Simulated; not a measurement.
Reactions of `[CH3][AlH][SiH3]`.

Isolated molecules relaxed with PBE0-D4/def2-TZVP; ΔE leaves out vibrations. CBS: MP2 limit from def2 TZ/QZ plus the TZ coupled-cluster correction, frozen cores. This one scheme is used for every species, atoms too. Functionals use def2-TZVPP. No spin–orbit coupling; open shells (•) take unrestricted orbitals. Spin–orbit coupling would lower the free atoms: a little for Al, C, Si. Elements past krypton have def2 core potentials. For Ge, I, In, Se outer-core shells are correlated without core-valence functions, so the limit isn't a true one: a few kJ/mol of doubt a bond, and 10 to 20 or more in all where bonds break to atoms. Scalar relativity is left out up to krypton. Each species was taken in one conformer, which may not be the lowest.

```json
{"reaction": "`[CH3][AlH][SiH3]` + `CC[SeH]` → `[SiH3]CC[SeH]` + `[CH3][AlH2]`", "B2PLYP (kJ/mol)": "16"}
{"reaction": "`[CH3][AlH][SiH3]` → `[AlH2][SiH3]` + `[CH2]` (triplet)", "B2PLYP (kJ/mol)": "471"}
{"reaction": "`[CH3][AlH][SiH3]` → Al• + C• + 7 H• + Si•", "B2PLYP (kJ/mol)": "3018"}
{"reaction": "`[CH3][AlH][SiH3]` + `C[SiH2]O` → `[CH3][AlH][O][SiH2]C` + SiH₄", "B2PLYP (kJ/mol)": "-172"}
{"reaction": "`[CH3][AlH][SiH3]` + `[NH2][In]([OH])[SH]` → `[NH2][In]([SH])[O][SiH3]` + `[CH3][AlH2]`", "B2PLYP (kJ/mol)": "-103"}
{"reaction": "`[CH3][AlH][SiH3]` + `C=C(N)I` → `C=C(I)NC` + `[AlH2][SiH3]`", "B2PLYP (kJ/mol)": "65"}
{"reaction": "`[CH3][AlH][SiH3]` + `[SH][GeH3]` → `[SiH3][S][GeH3]` + `[CH3][AlH2]`", "B2PLYP (kJ/mol)": "-55"}
{"reaction": "`[CH3][AlH][SiH3]` + `C1NCS1` → `[SiH3]N1CSC1` + `[CH3][AlH2]`", "B2PLYP (kJ/mol)": "-41"}
{"reaction": "`[CH3][AlH][SiH3]` + HCl → `[SiH3][AlH][Cl]` + CH₄", "B2PLYP (kJ/mol)": "-181"}
{"reaction": "`[CH3][AlH][SiH3]` → `[AlH2][CH2][SiH3]`", "B2PLYP (kJ/mol)": "-4"}
```

Q: Give the CCSD(T)/CBS values in the same order. (Best estimate.)

A: The calculation gave: 15, 480, 3063, -166, -101, 65, -57, -38, -178, -4 kJ/mol.

Largest T1 diagnostic: 0.018, for Al•.

Wall-clock times of runs on species here (2 to 14 atoms): PBE0-D4/def2-TZVPP single point (21 runs), 0.2 to 15 s each on 2 to 4 threads; PBE0-D4/def2-TZVP relaxation (21 runs), 0.65 s to 1.7 min each on 2 to 4 threads, plus one NVIDIA H100 GPU for one of the runs; CCSD(T)/def2-TZVPP single point (21 runs), 0.25 s to 3.9 min each on 2 to 4 threads, plus one NVIDIA H100 GPU for one of the runs; PBE0-D4/def2-TZVP vibrational analysis (16 runs), 1.5 s to 2.3 min each on 2 to 4 threads. They ran on various AMD EPYC, Arm Neoverse and Intel Xeon processors (where recorded). Some hosts and some GPUs were shared, so the times are rough. The program was a development build.
